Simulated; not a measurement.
Results of a calculation; reference values are marked as such.
All-electron atom: Er II in [Xe] 4f12 6s1.

Code: a radial shooting solver on a logarithmic mesh with Libxc functionals. Model: scalar-relativistic Kohn-Sham, PBE, spin-unpolarised, spherical densities, finite nucleus; Fermi nuclear charge, rms radius 5.2516 fm.

Energy parts (hartree):
| part | energy |
|---|---|
| total | -13084.7999 |
| kinetic | 14183.2564 |
| electron-nucleus | -32094.5439 |
| Hartree | 5103.9520 |
| exchange-correlation | -277.4644 |

Orbitals (lengths in bohr, moments of r in powers of bohr; r(max) is where P^2 peaks; r(90%) holds 90 % of the orbital's charge):
[
 {"orbital": "1s", "occ.": "2", "eigenvalue (hartree)": "-2108.260", "r(90%)": "0.0369", "<r^4>": "8.644e-07", "r(max)": "0.01286", "<r>": "0.02037"},
 {"orbital": "2s", "occ.": "2", "eigenvalue (hartree)": "-354.3956", "r(90%)": "0.134", "<r^4>": "0.0001344", "r(max)": "0.07324", "<r>": "0.08647"},
 {"orbital": "2p", "occ.": "6", "eigenvalue (hartree)": "-313.5160", "r(90%)": "0.125", "<r^4>": "0.0001022", "r(max)": "0.05956", "<r>": "0.07672"},
 {"orbital": "3s", "occ.": "2", "eigenvalue (hartree)": "-79.59296", "r(90%)": "0.330", "<r^4>": "0.005075", "r(max)": "0.2072", "<r>": "0.2253"},
 {"orbital": "3p", "occ.": "6", "eigenvalue (hartree)": "-67.15347", "r(90%)": "0.336", "<r^4>": "0.005361", "r(max)": "0.2039", "<r>": "0.2245"},
 {"orbital": "3d", "occ.": "10", "eigenvalue (hartree)": "-51.57372", "r(90%)": "0.317", "<r^4>": "0.004207", "r(max)": "0.1664", "<r>": "0.2038"},
 {"orbital": "4s", "occ.": "2", "eigenvalue (hartree)": "-15.89251", "r(90%)": "0.730", "<r^4>": "0.1237", "r(max)": "0.4739", "<r>": "0.5082"},
 {"orbital": "4p", "occ.": "6", "eigenvalue (hartree)": "-11.80113", "r(90%)": "0.784", "<r^4>": "0.1639", "r(max)": "0.4954", "<r>": "0.5391"},
 {"orbital": "4d", "occ.": "10", "eigenvalue (hartree)": "-6.31805", "r(90%)": "0.878", "<r^4>": "0.2565", "r(max)": "0.5118", "<r>": "0.5838"},
 {"orbital": "4f", "occ.": "12", "eigenvalue (hartree)": "-0.35726", "r(90%)": "1.45", "<r^4>": "3.342", "r(max)": "0.5094", "<r>": "0.8269"},
 {"orbital": "5s", "occ.": "2", "eigenvalue (hartree)": "-2.14984", "r(90%)": "1.81", "<r^4>": "4.708", "r(max)": "1.113", "<r>": "1.253"},
 {"orbital": "5p", "occ.": "6", "eigenvalue (hartree)": "-1.21366", "r(90%)": "2.21", "<r^4>": "10.31", "r(max)": "1.277", "<r>": "1.493"},
 {"orbital": "6s", "occ.": "1", "eigenvalue (hartree)": "-0.33284", "r(90%)": "5.30", "<r^4>": "335.1", "r(max)": "3.149", "<r>": "3.629"}
]

The highest occupied level is 6s at -9.057 eV. The electron density at the nucleus is 9.197e+05 e/bohr^3 (large components only). Summed over all electrons, <r^2> = 52.57 bohr^2, which gives a Langevin (diamagnetic) susceptibility term of -41.6 x 10^-6 cm^3/mol. The density falls to 0.001 e/bohr^3 at r = 4.38 bohr. For comparison, the ionisation energy in NIST's Atomic Spectra Database is 11.92 eV (semi-empirical). In exact Kohn-Sham theory the highest level is minus the ionisation energy, but local and semilocal functionals leave it too shallow, through self-interaction and a potential that decays too fast; potentials with the right tail come closer.

Beside tabulated values, note that spin-unpolarised runs miss the spin-polarisation part of the exchange energy of open shells.

Timing: the run behind this took 0.23 s (wall time) on one thread (processor not recorded).
